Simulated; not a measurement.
I, configuration [Kr] 4d10 5s2 5p5.

Method: scalar-relativistic Kohn-Sham, PBE, spin-polarised, spherical densities, finite nucleus; open shells are filled with parallel spins first (spin-orbit coupling, left out, can overturn this in heavy ions); Fermi nuclear charge, rms radius 4.75 fm; computed with a radial shooting solver on a logarithmic mesh with Libxc functionals.

Energy parts (eV):
| part | energy |
|---|---|
| total | -193640.829 |
| kinetic | 203242.198 |
| electron-nucleus | -468530.624 |
| Hartree | 76573.187 |
| exchange-correlation | -4925.591 |

Orbitals (lengths in bohr, moments of r in powers of bohr):
\begin{tabular}{lrrr}
orbital & occ. & eigenvalue (eV) & <r^2> \\ \hline
1s up & 1 & -32982.39 & 0.001005 \\
1s down & 1 & -32982.36 & 0.001005 \\
2s up & 1 & -5095.943 & 0.01619 \\
2s down & 1 & -5095.929 & 0.01619 \\
2p up & 3 & -4573.964 & 0.01282 \\
2p down & 3 & -4573.939 & 0.01282 \\
3s up & 1 & -1028.516 & 0.1127 \\
3s down & 1 & -1028.490 & 0.1127 \\
3p up & 3 & -859.3460 & 0.1130 \\
3p down & 3 & -859.3162 & 0.1130 \\
3d up & 5 & -605.9617 & 0.09858 \\
3d down & 5 & -605.9332 & 0.09857 \\
4s up & 1 & -180.5911 & 0.6186 \\
4s down & 1 & -180.5290 & 0.6185 \\
4p up & 3 & -127.5803 & 0.7149 \\
4p down & 3 & -127.5170 & 0.7145 \\
4d up & 5 & -50.3078 & 0.9962 \\
4d down & 5 & -50.2078 & 0.9925 \\
5s up & 1 & -17.6891 & 4.385 \\
5s down & 1 & -17.0721 & 4.381 \\
5p up & 3 & -7.3733 & 7.019 \\
5p down & 2 & -6.7487 & 7.180 \\
\end{tabular}

The highest occupied level is 5p down at -6.749 eV. For comparison, the ionisation energy in NIST's Atomic Spectra Database is 10.451 eV (measured). In exact Kohn-Sham theory the highest level is minus the ionisation energy, but local and semilocal functionals leave it too shallow, through self-interaction and a potential that decays too fast; potentials with the right tail come closer. Summed over all electrons, <r^2> = 61.65 bohr^2, which gives a Langevin (diamagnetic) susceptibility term of -48.8 x 10^-6 cm^3/mol. The spin density at the nucleus is -0.7455 e/bohr^3 (1s -0.1348, 2s 0.0378, 3s 0.0271, 4s 0.1110, 5s -0.7867). Spin moment in Bohr magnetons: 1. The electron density at the nucleus is 2.57e+05 e/bohr^3 (large components only).

The run behind this needed 0.24 s (wall time) on one thread (processor not recorded).
